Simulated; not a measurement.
All-electron atom: Hf in [Xe] 4f14 5d3 6s1 (not the ground configuration).

All-electron calculation, scalar-relativistic Kohn-Sham, r2SCAN, spin-unpolarised, spherical densities, finite nucleus; meta-GGA in the generalised Kohn-Sham scheme; Fermi nuclear charge, rms radius 5.347 fm. Program: a radial shooting solver on a logarithmic mesh with Libxc functionals.

Energy parts (eV):
total: -410283.64
kinetic: 449421.94
electron-nucleus: -1012167.06
Hartree: 160845.86
exchange-correlation: -8384.38

Orbitals (lengths in bohr, moments of r in powers of bohr):
orbital,occ.,eigenvalue (eV),<r>
1s,2,-65353.19,0.01899
2s,2,-11200.65,0.08036
2p,6,-9832.517,0.07173
3s,2,-2560.594,0.2084
3p,6,-2149.867,0.2084
3d,10,-1662.885,0.1890
4s,2,-520.1646,0.4684
4p,6,-384.8230,0.4975
4d,10,-209.0009,0.5352
5s,2,-67.3742,1.140
5p,6,-35.4537,1.346
4f,14,-15.7028,0.6771
6s,1,-4.6614,3.585
5d,3,-1.8690,2.690

The highest occupied level is 5d at -1.869 eV. The density falls to 0.001 e/bohr^3 at r = 4.95 bohr.

The calculation behind this took 0.2 s of wall time on one thread (processor not recorded).
